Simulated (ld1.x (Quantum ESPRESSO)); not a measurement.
**zinc: PAW pseudisation with LDA (PZ), fully relativistic reference atom.**

ld1.x (Quantum ESPRESSO) 7.5 input, shortened:

```
&input
   title='Zn', zed=30., rel=2, dft='PZ', iswitch=3,
   config='[Ar] 3d9 4s0 4p0', rel_dist='average'
 /
 &inputp
   pseudotype=3, lpaw=.true., tm=.true., lloc=-1, rcloc=0.95,
   nlcc=.true., new_core_ps=.true., rcore=0.40,
   which_augfun='PSQ', rmatch_augfun_nc=.true.
 /
6
3S  1  0   2.00   0.00  1.00  1.25  0.0
4S  2  0   0.00   0.00  1.00  1.25  0.0
3P  2  1   6.00   0.00  1.05  1.40  0.0
4P  3  1   0.00   0.00  1.05  1.40  0.0
3D  3  2   9.00   0.00  0.55  0.65  0.0
3D  3  2   0.00  -2.90  0.55  0.65  0.0
 &test
   configts(1)='3s2 3p6 3d9 4s0 4p0'
 /
```

Open shells are filled in proportion to 2j + 1 (rel_dist='average').

All-electron outer shells of the reference configuration (LDA (PZ), scalar-relativistic, ld1.x):

```csv
shell,level (eV),outermost node (bohr),outermost maximum (bohr)
2p,-1046.10,–,0.15
3s,-170.53,0.28,0.59
3p,-124.98,0.25,0.59
3d,-51.06,–,0.56
4s,-35.67,0.83,1.75
4p,-26.61,0.89,2.01
```

(1) Tests: 3s2 3p6 3d10 4s2 4p0; 3s2 3p6 3d10 4s1 4p0; 3s2 3p6 3d10 4s0 4p0; 3s2 3p6 3d9 4s2 4p1; 3s1 3p6 3d10 4s2 4p0; 3s2 3p5 3d10 4s2 4p0; 3s2 3p6 3d10 4s1.5 4p0. Which has the largest error in its energy relative to the reference configuration, and how large is it?

The ghost test of this file was not conclusive.

## Answers

(1) 3s2 3p5 3d10 4s2 4p0, with -5.9 meV (all-electron minus pseudo) on +22.10 eV.

Time and hardware: the calculation behind this took 2.2 s on one thread (processor not recorded).
